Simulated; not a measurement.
Reaction (ligand exchange at the Al–N bond): `C=[N][AlH][NH2]` + HCl → `[NH2][AlH][Cl]` + `C=N`

Isolated molecules relaxed with PBE0-D4/def2-TZVP; ΔE leaves out vibrations. CCSD(T)/CBS is the MP2 limit (def2-TZVPP, def2-QZVPP) plus CCSD(T) − MP2 in def2-TZVPP, frozen cores. This one scheme is used for every species. DFT in def2-TZVPP. Each species was taken in one conformer, which may not be the lowest.

| species | ωB97M-V energy (Eh) |
| --- | --- |
| `C=[N][AlH][NH2]` | -393.07266 |
| HCl | -460.79014 |
| `[NH2][AlH][Cl]` | -759.27761 |
| `C=N` | -94.62411 |

(1) Work out ΔE.

Largest T1 diagnostic among the species: 0.013.

Results:

(1) ΔE = (-759.27761) + (-94.62411) − (-393.07266) − (-460.79014) = -0.03892 Eh = -24.4 kcal/mol. CCSD(T)/CBS gives -24.7 kcal/mol.

From PBE to PBE0 (25 % exact exchange), in def2-TZVPP and without D4, ΔE moves by −0.9 kcal/mol. In def2-TZVPP, CCSD(T) changes the Hartree–Fock value by +1.7 kcal/mol (the triples alone add +0.1 kcal/mol) and MP2 changes it by +1.8 kcal/mol. Leaving LDA and LC-ωPBE aside and taking each functional with its dispersion term where it has one, the values, not all of them listed here, spread over 2.9 kcal/mol, from PBE-QIDH to BLYP-D4. LDA lies +2.0 kcal/mol from PBE without D4.

Wall-clock times of runs on species here (2 to 9 atoms): BLYP-D4/def2-TZVPP single point (4 runs), 0.2 to 2.1 s each; PBE0-D4/def2-TZVP vibrational analysis (4 runs), 1.5 s to 2 min each. They ran on 2 threads of Arm Neoverse V1 (where recorded). Some hosts were shared with other jobs. The program was a development build.
